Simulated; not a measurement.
Results of a calculation; reference values are marked as such.
Species: a nucleus of charge 102.75 with 102 electrons. Configuration: [Rn] 5f14 7s2.

Code: a radial shooting solver on a logarithmic mesh with Libxc functionals. Model: scalar-relativistic Kohn-Sham, r2SCAN, spin-polarised, spherical densities, finite nucleus; meta-GGA in the generalised Kohn-Sham scheme; Fermi nuclear charge, rms radius 5.9 fm (estimated from 0.836 A^(1/3) + 0.57 fm).

Energy parts (hartree):
| part | energy |
|---|---|
| total | -37257.6355 |
| kinetic | 46251.7296 |
| electron-nucleus | -96550.9786 |
| Hartree | 13620.8910 |
| exchange-correlation | -579.2775 |

Orbitals (lengths in bohr, moments of r in powers of bohr):
orbital,occ.,eigenvalue (hartree),<r^2>
1s,2,-5621.089,0.0001883
2s,2,-1100.341,0.002769
2p,6,-872.5287,0.002657
3s,2,-288.0232,0.01780
3p,6,-226.1561,0.02011
3d,10,-181.3652,0.01697
4s,2,-78.35897,0.08031
4p,6,-58.20358,0.09702
4d,10,-41.04570,0.1049
4f,14,-24.03160,0.09809
5s,2,-18.46451,0.3256
5p,6,-11.99398,0.4232
5d,10,-6.03112,0.5661
6s,2,-2.80236,1.571
6p,6,-1.30507,2.592
5f,14,-0.60120,1.228
7s,2,-0.35059,12.44

The highest occupied level is 7s at -9.540 eV. Summed over all electrons, <r^2> = 73.12 bohr^2, which gives a Langevin (diamagnetic) susceptibility term of -57.9 x 10^-6 cm^3/mol. The electron density at the nucleus is 1.751e+07 e/bohr^3 (large components only).

The run behind this took 0.45 s (wall time) on one thread (processor not recorded).
